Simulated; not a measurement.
Results of a calculation; reference values are marked as such.
Ionisation ladder of berkelium, from Bk I to Bk VI. Each ion is in the ground configuration listed by NIST, and IE = E(next ion) - E(this ion). Level of theory: scalar-relativistic Kohn-Sham, LDA (Slater exchange, Perdew-Wang correlation), spin-polarised, spherical densities, point nucleus; open shells are filled with parallel spins first (spin-orbit coupling, left out, can overturn this in heavy ions) (a radial shooting solver on a logarithmic mesh with Libxc functionals).

species,configuration,E (hartree),"IE, Delta-SCF (eV)",-e(HOMO) (eV),HOMO,<r> HOMO (bohr),"IE, NIST (eV)",kind,error (eV)
Bk I,[Rn] 5f9 7s2,-32061.9256,6.432,2.242,5f down,1.29,6.198,exp.,+0.234
Bk II,[Rn] 5f9 7s1,-32061.6892,12.740,8.721,5f down,1.26,11.9,semi-emp.,+0.840
Bk III,[Rn] 5f9,-32061.2210,23.109,16.340,5f down,1.25,21.6,semi-emp.,+1.509
Bk IV,[Rn] 5f8,-32060.3718,37.635,30.076,5f down,1.18,36.0,semi-emp.,+1.635
Bk V,[Rn] 5f7,-32058.9887,57.882,49.443,5f up,1.10,56,theory,+1.882
Bk VI,[Rn] 5f6,-32056.8616,75.387,66.410,5f up,1.07,70,theory,+5.287

Reference values: NIST Atomic Spectra Database (exp. = measured, semi-emp. = semi-empirical, theory = theoretical value adopted there). Errors are taken from the NIST values before rounding. The ionisation energy per charge of the ion left behind rises most, in proportion, at Bk V ([Rn] 5f7), from 9.409 to 11.576 eV. Against the entries that are not theoretical the mean signed error is +5.6 % and the largest +7.1 %. Open shells are spherical and high-spin; term and fine-structure splittings are not resolved. Spin-orbit splitting is averaged out at the scalar-relativistic level.

Cost: 7 timed runs behind this took 0.19 to 2.9 s of wall time each (median 0.22 s), on one thread (processor not recorded).
